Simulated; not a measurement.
C2H6SSi, SMILES `C=C([SiH3])S` at its PBE0-D4/def2-TZVP geometry, where that method's forces vanish. The species carries charge 0 and has multiplicity 1.

```xyz
10

C    -1.2419    0.2567    0.6585
C    -0.0844    0.3927    0.0091
Si    0.9434   -1.1181   -0.4109
S     0.5971    1.9193   -0.5135
H    -1.5999   -0.7242    0.9499
H    -1.8694    1.1041    0.9218
H     2.2865   -1.0184    0.2164
H     1.1215   -1.2275   -1.8818
H     0.2258   -2.3098    0.1062
H    -0.3785    2.7250   -0.0557
```

(1) What forces (eV/Å) does PBE-D4/def2-TZVPP give on these atoms? (Best estimate.)

Answers

(1) Computed: 
```
C1  -0.385 -0.068  0.219
C2   0.349  0.022 -0.195
Si3  0.020  0.007 -0.012
S4   0.347  0.036 -0.193
H5  -0.085 -0.199  0.067
H6  -0.137  0.174  0.058
H7   0.146  0.001  0.061
H8   0.027 -0.020 -0.155
H9  -0.070 -0.122  0.051
H10 -0.212  0.168  0.100
```

Wall times of runs on this molecule (10 atoms): PBE-D4/def2-TZVPP single point, 3.5 s; PBE0-D4/def2-TZVP vibrational analysis, 2.9 min. They ran on 2 threads of Arm Neoverse V2. The hosts were shared, so the times are rough. The program was a development build.
